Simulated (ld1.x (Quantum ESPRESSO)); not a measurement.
**Wu–Cohen PAW dataset for Ce (Z = 58), scalar-relativistic all-electron reference.**

ld1.x (Quantum ESPRESSO) 7.5 was run on this input:

```
&input
   title='Ce', zed=58., rel=1, dft='WC', iswitch=3,
   config='[Xe] 4f1 5d1 6s0 6p0',
   nld=4, rlderiv=4.70, eminld=-3.0, emaxld=5.0, deld=0.02
 /
 &inputp
   pseudotype=3, lpaw=.true., tm=.true., lloc=-2, rcloc=1.45,
   nlcc=.true., new_core_ps=.true., rcore=1.35,
   which_augfun='PSQ', rmatch_augfun_nc=.true.,
   file_pseudopw='Ce.UPF', file_wfcaegen='ae.wfc', file_wfcncgen='nc.wfc', file_beta='beta', file_chi='chi', file_wfcusgen='us.wfc'
 /
8
6S  1  0   0.00   0.00  2.55  2.80  0.0
6S  1  0   0.00   0.85  2.55  2.80  0.0
6P  2  1   0.00   0.00  3.60  4.35  0.0
6P  2  1   0.00   0.10  3.60  4.35  0.0
5D  3  2   1.00   0.00  2.05  2.65  0.0
5D  3  2   0.00   2.30  2.05  2.65  0.0
4F  4  3   1.00   0.00  1.20  1.50  0.0
4F  4  3   0.00  -0.70  1.20  1.50  0.0
 &test
   configts(1)='4f1 5d1 6s0 6p0'
 /
```

Command:

```bash
ld1.x < Ce.in > Ce.out
```

Output (shortened: banner, matrices, multipoles, cross overlaps and the repeated all-electron block are left out):

```
Program LD1 v.7.5
     --------------------------- All-electron run ----------------------------

     Ce
     scalar relativistic calculation

     atomic number is 58.00
     dft =WC   lsd =0 sic =0 latt =0  beta=0.20 tr2=1.0E-14
     Exchange-correlation= WC
                           (   1   4  11   4   0   0   0)
     mesh =1255 r(mesh) = 100.94310 a.u. xmin = -7.00 dx = 0.01250
     1 Ry =  13.60569312 eV, c = 137.03599908

     n l     nl                  e(Ry)          e(Ha)          e(eV)
     1 0     1S 1( 2.00)     -2960.4996     -1480.2498    -40279.6484
     2 0     2S 1( 2.00)      -474.8087      -237.4043     -6460.1009
     2 1     2P 1( 6.00)      -425.3979      -212.6989     -5787.8326
     3 0     3S 1( 2.00)      -102.9732       -51.4866     -1401.0224
     3 1     3P 1( 6.00)       -87.2581       -43.6290     -1187.2068
     4 0     4S 1( 2.00)       -21.5794       -10.7897      -293.6027
     4 1     4P 1( 6.00)       -16.4482        -8.2241      -223.7897
     3 2     3D 1(10.00)       -64.9131       -32.4565      -883.1876
     5 0     5S 1( 2.00)        -3.9258        -1.9629       -53.4131
     5 1     5P 1( 6.00)        -2.6421        -1.3211       -35.9478
     4 2     4D 1(10.00)        -9.0621        -4.5310      -123.2956
     4 3     4F 1( 1.00)        -1.3394        -0.6697       -18.2230
     5 2     5D 1( 1.00)        -1.0882        -0.5441       -14.8056
     6 0     6S 1( 0.00)        -1.0001        -0.5001       -13.6071
     6 1     6P 1( 0.00)        -0.7297        -0.3649        -9.9287

     final scf error:  9.4E-15 reached in  30 iterations

     Etot =  -17717.925546 Ry,   -8858.962773 Ha, -241064.657760 eV

     Ekin =   18779.894962 Ry,    9389.947481 Ha,  255513.487739 eV
     Encl =  -42868.617897 Ry,  -21434.308948 Ha, -583257.259708 eV
     Eh   =    6786.871199 Ry,    3393.435599 Ha,   92340.086793 eV
     Exc  =    -416.073811 Ry,    -208.036905 Ha,   -5660.972583 eV

     normalization and overlap integrals

     s(1S/1S) =  1.000000  <r> =   0.0246  <r2> =    0.0008  r(max) =   0.0158
     s(2S/2S) =  1.000000  <r> =   0.1052  <r2> =    0.0131  r(max) =   0.0887
     s(2P/2P) =  1.000000  <r> =   0.0924  <r2> =    0.0104  r(max) =   0.0717
     s(3S/3S) =  1.000000  <r> =   0.2787  <r2> =    0.0888  r(max) =   0.2534
     s(3P/3P) =  1.000000  <r> =   0.2768  <r2> =    0.0888  r(max) =   0.2502
     s(4S/4S) =  1.000000  <r> =   0.6373  <r2> =    0.4582  r(max) =   0.5928
     s(4P/4P) =  1.000000  <r> =   0.6749  <r2> =    0.5177  r(max) =   0.6154
     s(3D/3D) =  1.000000  <r> =   0.2536  <r2> =    0.0758  r(max) =   0.2049
     s(5S/5S) =  1.000000  <r> =   1.5137  <r2> =    2.5716  r(max) =   1.3697
     s(5P/5P) =  1.000000  <r> =   1.7445  <r2> =    3.4372  r(max) =   1.5520
     s(4D/4D) =  1.000000  <r> =   0.7444  <r2> =    0.6425  r(max) =   0.6551
     s(4F/4F) =  1.000000  <r> =   1.0855  <r2> =    1.5375  r(max) =   0.7061
     s(5D/5D) =  1.000000  <r> =   2.5277  <r2> =    7.3855  r(max) =   2.0950
     s(6S/6S) =  1.000000  <r> =   3.6968  <r2> =   15.2584  r(max) =   3.3688
     s(6P/6P) =  1.000000  <r> =   4.4688  <r2> =   22.2712  r(max) =   4.1147

     ------------------------ End of All-electron run ------------------------

     --------------------- Generating PAW atomic setup --------------------

      Generating local potential from pseudized AE potential:
      Matching radius rcloc =   1.4500
      Enforcing V''(0)=0 (lloc=-2)

      Local pseudo, rcloc= 1.440 Estimated cut-off energy=    14.98 Ry

      Computing core charge for nlcc:

       r > 1.35 : true rho core
      Core charge pseudized with two Bessel functions
      Integrated core pseudo-charge :  15.50
      Wfc-us  6S rcutus= 2.828  Estimated cut-off energy=    14.85 Ry
      Wfc-us  6S rcutus= 2.828  Estimated cut-off energy=     7.31 Ry
      Wfc-us  6P rcutus= 4.326  Estimated cut-off energy=     4.07 Ry
      Wfc-us  6P rcutus= 4.326  Estimated cut-off energy=     6.23 Ry
      Wfc-us  5D rcutus= 2.624  Estimated cut-off energy=    16.64 Ry
      Wfc-us  5D rcutus= 2.624  Estimated cut-off energy=    31.38 Ry
      Wfc-us  4F rcutus= 1.514  Estimated cut-off energy=    69.00 Ry
      Wfc-us  4F rcutus= 1.514  Estimated cut-off energy=    76.57 Ry

     Required augmentation: PSQ   radius:    4.350000

     Q pseudized with Bessel functions
     Expected ecutrho=     392.7380 due to l1=  3   l2=  3

     Estimated PAW energy = -416.920166 Ryd

     ------------------- End of pseudopotential generation -------------------

     Computing logarithmic derivative in   4.69185

       Warning: n=1, l=0 expected 0 nodes, found 1
       Setting wfc to zero for this iteration
       (This warning will only be printed once per wavefunction)

       Zero norm: self consistency problem; state:  3 (l=  0, j=0.0)
     Computing logarithmic derivative in   4.69185
     Computing the partial wave expansion
     R is outside the sphere for l=    0 j= 0.00
     R is outside the sphere for l=    0 j= 0.00
     R is outside the sphere for l=    1 j= 0.00
     R is outside the sphere for l=    1 j= 0.00
     R is outside the sphere for l=    2 j= 0.00
     R is outside the sphere for l=    2 j= 0.00
     R is outside the sphere for l=    3 j= 0.00
     R is outside the sphere for l=    3 j= 0.00

     ---------------------- Testing the pseudopotential ----------------------

     Ce
     scalar relativistic calculation

     atomic number is 58.00   valence charge is  4.00
     dft = SLA  PW   WCX  PBC   lsd =0 sic =0 latt =0  beta=0.20 tr2=1.0E-14
     mesh =1255 r(mesh) = 100.94310 xmin = -7.00 dx = 0.01250

     n l     nl             e AE (Ry)        e PS (Ry)    De AE-PS (Ry)
     4 3     4F   1( 1.00)       -1.33936       -1.33936       -0.00000
     3 2     5D   1( 1.00)       -1.08819       -1.08819        0.00000
     1 0     6S   1( 0.00)       -1.00010       -1.00010        0.00000
     2 1     6P   1( 0.00)       -0.72975       -0.72975        0.00000

     eps = 5.9E-16  iter =  3

     Etot =  -17717.925546 Ry,   -8858.962773 Ha, -241064.657760 eV
     Etotps =  -416.920166 Ry,    -208.460083 Ha,   -5672.487835 eV

     Ekin =      31.611817 Ry,      15.805909 Ha,     430.100686 eV
     Encl =     -34.573116 Ry,     -17.286558 Ha,    -470.391203 eV
     Ehrt =       2.114942 Ry,       1.057471 Ha,      28.775250 eV
     Ecxc =    -416.073809 Ry,    -208.036905 Ha,   -5660.972567 eV
     (Ecc =     -20.986532 Ry,     -10.493266 Ha,    -285.536316 eV)

     ---------------------- End of pseudopotential test ----------------------
```

Note: ghost state, extra bound levels that the all-electron valence spectrum of the same l lacks: p at -74.2 eV (s not tested). A true bound ghost makes a file unfit for plane-wave use. Its overlap operator is not positive definite in a basis up to 400 Ry (lowest eigenvalue s -0.01), so the file is unfit for use: the generalised eigenproblem breaks down once the basis is large enough, and its test numbers describe a broken file.

Generation and configuration tests took about 2.8 s on one core of a shared server CPU.
